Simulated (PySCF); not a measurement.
Bonds: Hf1-C2 2.497 Å, Hf1-C4 2.503 Å, Hf1-C5 2.498 Å, Hf1-C6 2.499 Å, Hf1-C7 2.503 Å, Hf1-Cl12 2.353 Å, Hf1-Cl13 2.351 Å, Hf1-Cl14 2.352 Å, C2-I3 2.078 Å, C2-C4 1.418 Å, C2-C7 1.418 Å, C4-C5 1.415 Å, C5-C6 1.417 Å, C6-C7 1.415 Å. C4 carries H8; C5 carries H9; C6 carries H10; C7 carries H11.

Isolated molecule, rapidly exchanging positions averaged, a single conformation, scalar relativity only through the core potential. Geometry: PBE0-D3(BJ)/def2-SVP; B3LYP/pcSseg-1 (def2-TZVP on Hf, def2-TZVP on I) with gauge-including orbitals; PySCF 2.14.0 with density-fitted response routines.

Scale: TMS for ¹³C, ¹H; ³⁵Cl against HCl (reference shieldings calculated alike).

```json
{"atoms": "C5/C6", "nucleus": "¹³C", "count": "2", "δ (ppm)": "121.7"}
{"atoms": "H8/H11", "nucleus": "¹H", "count": "2", "δ (ppm)": "6.66"}
{"atoms": "Cl12/Cl13/Cl14", "nucleus": "³⁵Cl", "count": "3", "δ (ppm)": "?"}
{"atoms": "C4/C7", "nucleus": "¹³C", "count": "2", "δ (ppm)": "128.9"}
{"atoms": "H9/H10", "nucleus": "¹H", "count": "2", "δ (ppm)": "?"}
{"atoms": "C2", "nucleus": "¹³C", "count": "1", "δ (ppm)": "118.3"}
```

Estimate the values marked ?.

Answers


- H9/H10: 6.52 ppm, hydrogen on a carbon bonded to 2 C, Hf
- Cl12/Cl13/Cl14: 392 ppm, chlorine bonded to Hf

Hf, I is described by an effective core potential, so it has no shielding of its own here; spin–orbit effects on the atoms bonded to it, which can be large, are absent, and the values of these neighbours are rough. Shifts are as computed, not scaled to solution data. Of 1211 compounds with measured shifts, 218 miss one by over three times the rms of a fit or turn the order of signals round; such compounds aren't used in these exercises. The averaged Cl atoms aren't alike in the static structure (σ from 513 to 551 ppm); the average presumes fast exchange among these sites.

Run time: the PySCF run behind this (14 atoms in its input) took 59 s of wall time on one thread of Intel Xeon 6975P-C, with a peak memory of 1.5 GiB. The host was shared, so the time is rough.
